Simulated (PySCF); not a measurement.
## Spinor energies of Ds(109+) (darmstadtium, charge +109)

Start: 1s1; 1s1/2 filled at m_j = +1/2. Calculated with PySCF 2.14 in an uncontracted even-tempered set (14 s from 550 bohr⁻², ratio 2.4; 12 p from 710 bohr⁻², ratio 2.4; 3 d from 2200 bohr⁻², ratio 2.6; 3 f from 3300 bohr⁻², ratio 2.6): generalised Hartree-Fock with the X2C-1e Hamiltonian and a Gaussian nucleus; one run each with spin-orbit coupling (SO) switched off, then screened by Boettger's factors.

```csv
spinor shell,electrons,"ε, spin-free (eV)","ε, screened SO (eV)",weight of nominal j (screened SO),"rms radius, screened SO (bohr)"
1s1/2,1,-204903.1,-204903.1,1.000,0.0110
```

```tsv
quantity	spin-free	screened SO
E (hartree)	-7530.05156	-7530.05156
M_J	1/2	1/2
⟨J²⟩	0.750	0.750
⟨L²⟩	0.000	0.000
⟨S²⟩	0.750	0.750
```

Breit and QED terms are absent; they matter most for the inner s and p1/2 levels.

Densities and radii are taken from the X2C orbitals without a picture-change correction, which distorts them close to the nucleus.

Without spin-orbit coupling the j labels of p, d and f shells carry no meaning; the spin-free column gives the mean over the occupied spinors of each nl shell.

Time and hardware: of two timed runs behind this, the shorter took 1.5 s of wall time and the longer 1.7 s, on one thread of Intel Xeon Platinum 8259CL. The hosts were shared, so the times are rough. Work shared with other runs, such as the integrals, isn't counted.
